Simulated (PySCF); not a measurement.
# Indirect couplings

Geometry:
```tsv
atom	x (Å)	y (Å)	z (Å)
Ga1	-0.101	-0.177	-0.007
N2	-0.069	-0.193	2.302
C3	-1.417	-0.306	2.825
C4	0.659	0.955	2.810
H5	0.452	-1.047	2.497
H6	-1.894	-1.208	2.418
H7	-2.005	0.562	2.490
H8	-1.450	-0.344	3.931
H9	0.712	0.978	3.916
H10	1.679	0.955	2.401
H11	0.163	1.875	2.466
N12	-0.126	-0.164	-2.316
C13	0.493	-1.370	-2.834
C14	0.467	1.058	-2.825
H15	-1.124	-0.174	-2.519
H16	-0.024	-2.251	-2.431
H17	1.539	-1.410	-2.492
H18	0.486	-1.419	-3.940
H19	0.463	1.113	-3.930
H20	-0.071	1.926	-2.418
H21	1.510	1.121	-2.478
H22	1.496	-0.154	-0.038
H23	-0.920	1.194	0.023
H24	-0.882	-1.572	-0.004
```

Indirect spin–spin couplings were computed at PBE/pcJ-1 (pcSseg-1 on Ga) (spin–dipole term only in couplings to heteroatoms) (PySCF 2.14) on a PBE0-D3(BJ)/def2-SVP structure, for the isolated molecule, without vibrational or relativistic corrections. Couplings are averaged over pairs made equivalent by symmetry, fast rotation or ring inversion, so a value needn't be that of the named pair in this geometry, while other rotamers aren't included; one pair stands for each set, and the list holds those of at least 1.5 Hz over up to four bonds.

Isotopes: ¹³C, ¹H, ¹⁵N.

| pair | bonds | J (Hz) |
| --- | --- | --- |
| N2, C3 | 1 | -3.3 |
| N2, H5 | 1 | -66.6 |
| C3, H6 | 1 | 128.8 |
| N2, N12 | 2 | ? |
| N2, H22 | 2 | ? |
| H6, H7 | 2 | -10.9 |
| H22, H23 | 2 | 7.3 |
| C3, H9 | 3 | 5.7 |
| C3, H22 | 3 | ? |
| H5, H6 | 3 | 7.2 |

**Question.** Estimate the withheld couplings, with signs.

**Answer.** 
- ²J(N2,N12) = 2.8 Hz (angle at Ga1 180°)
- ²J(N2,H22) = -5.6 Hz (mean over equivalent pairs that range from -6.6 to -3.8 Hz in this conformer)
- ³J(C3,H22) = 1.9 Hz (mean over equivalent pairs that range from 1.2 to 3.0 Hz in this conformer)

Relativistic effects of the heavier atoms present are left out.

Time and hardware: the PBE/pcJ-1 Ga:pcSseg-1 indirect spin-spin coupling run behind this (24 atoms in its input) needed 59 s of wall time on 2 threads of Intel Xeon Platinum 8488C, with a peak memory of 2.8 GiB. The host was shared with other jobs.
